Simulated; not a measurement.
The numbers below are computed, except where a source is named.
Es LXXXII, configuration [Ar].

Level of theory: Dirac Kohn-Sham, PBE, spin-unpolarised, spherical densities, finite nucleus; Fermi nuclear charge, rms radius 5.85 fm (estimated from 0.836 A^(1/3) + 0.57 fm) (a radial shooting solver on a logarithmic mesh with Libxc functionals).

Energy parts (eV):
| part | energy |
|---|---|
| total | -693379.72 |
| kinetic | 939225.44 |
| electron-nucleus | -1685624.88 |
| Hartree | 60425.52 |
| exchange-correlation | -7405.79 |

Orbitals (lengths in bohr, moments of r in powers of bohr):
orbital,occ.,eigenvalue (eV),<r^2>,<1/r>,<r>,<r^4>
1s1/2,2,-146088.6,0.0002115,140.6,0.01220,1.313e-07
2s1/2,2,-33929.68,0.003028,36.47,0.04995,0.00001650
2p1/2,2,-33154.74,0.002043,36.45,0.03995,9.142e-06
2p3/2,4,-27523.96,0.003154,25.04,0.05091,0.00001938
3s1/2,2,-13313.74,0.01791,13.98,0.1246,0.0004800
3p1/2,2,-13016.47,0.01572,13.90,0.1157,0.0003882
3p3/2,4,-11507.04,0.02041,10.77,0.1326,0.0006361

The highest occupied level is 3p3/2 at -11507.0 eV. The electron density at the nucleus is 1.112e+07 e/bohr^3.

Timing: the calculation behind this took 0.06 s of wall time on one thread (processor not recorded).
